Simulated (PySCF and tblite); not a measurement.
Results of a calculation; reference values are marked as such.
Stationary points of C7H6O at GFN2-xTB, in Å:

Structure A

```
 1 O     3.130   -0.618    0.002
 2 C     2.322    0.273    0.063
 3 C     0.865    0.104    0.023
 4 C     0.022    1.212    0.101
 5 C    -1.349    1.042    0.062
 6 C    -1.887   -0.231   -0.055
 7 C    -1.055   -1.338   -0.133
 8 C     0.315   -1.173   -0.094
 9 H     2.645    1.330    0.158
10 H     0.447    2.202    0.191
11 H    -2.003    1.900    0.121
12 H    -2.959   -0.360   -0.085
13 H    -1.480   -2.326   -0.224
14 H     0.985   -2.018   -0.153
```

Structure B

```
 1 O     3.068    0.330   -0.878
 2 C     2.336    0.277    0.068
 3 C     0.860    0.102    0.018
 4 C     0.028    1.213   -0.043
 5 C    -1.346    1.047   -0.080
 6 C    -1.894   -0.225   -0.055
 7 C    -1.066   -1.333    0.004
 8 C     0.308   -1.174    0.041
 9 H     2.733    0.361    1.104
10 H     0.459    2.203   -0.067
11 H    -1.988    1.913   -0.129
12 H    -2.966   -0.352   -0.084
13 H    -1.490   -2.326    0.019
14 H     0.957   -2.036    0.082
```

Level: BP86/pcSseg-1 + D3(BJ) on GFN2-xTB stationary points, with GFN2-xTB thermal terms.

Question: Which structure is a saddle point, and along which motion?

Answer: B: one imaginary mode (140i cm⁻¹ at GFN2-xTB, mostly on O1, H9, C2), along the rotation about the C3–C2 bond (torsion C4–C3–C2–O1 from -180° to 0°, rising).

Question: Give their symmetry and energies above the lowest.

Answer: A Cs, 0.0 kcal/mol; B Cs, 10.2 kcal/mol.

The run behind this (14 atoms in its input) needed 43 s (wall time) on one thread of Intel Xeon 6975P-C, with a peak memory of 0.6 GiB. The host was shared with other jobs.
